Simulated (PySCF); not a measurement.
Molecule: `InChI=1S/GeH7NSi/c2-1-3/h1-2H2,3H3`.

Bonds (- single, = double, # triple, : aromatic): N1-Ge2, Ge2-Si3. N1 carries H4, H5; Ge2 carries H6, H7; Si3 carries H8, H9, H10.

Frames of a GFN2-xTB Langevin trajectory at 300 K; GIAO PBE0/pcSseg-1 shieldings in PySCF 2.14.0 with density-fitted response routines, gas phase, non-relativistic; equivalent atoms averaged within each frame.

Chemical shifts δ = σref − σ; $^{15}$N (267.73 ppm) vs NH3; GeMe4 for $^{73}$Ge (1330.96 ppm); $^{29}$Si (349.16 ppm) and $^{1}$H (31.72 ppm) vs TMS, all at this level. The references are static minima.

Question: How do the shifts (ppm) fluctuate along the trajectory?

Answer: 
```
         time (fs)     N1   Ge2     Si3  H6/H7  H8/H9/H10  H4/H5
               250  -11.7  -144  -113.8   4.99       3.62  -0.23
               425  -16.2  -140  -114.2   5.48       3.57  -1.06
               625   -3.3  -144  -107.0   4.98       3.55   0.46
               800   -9.3  -153  -103.6   5.06       4.10  -0.79
              1000   -7.2  -153  -102.3   4.53       3.93   0.42
    mean of frames   -9.5  -147  -108.2   5.01       3.75  -0.24
standard deviation    4.8     6     5.6   0.34       0.25   0.69
```

5 frames give an uncertainty of the mean of about the standard deviation over 2.2 at best, since frames this close in time may not be independent; classical motion lacks zero-point vibration, and the reference would need the same averaging.

Timing: 5 timed runs behind this (PBE0/pcSseg-1 NMR shielding; inputs of 10 atoms) took 20 to 34 s of wall time each (median 21 s), on one thread of Intel Xeon at 2.5 GHz. The hosts were shared with other jobs.
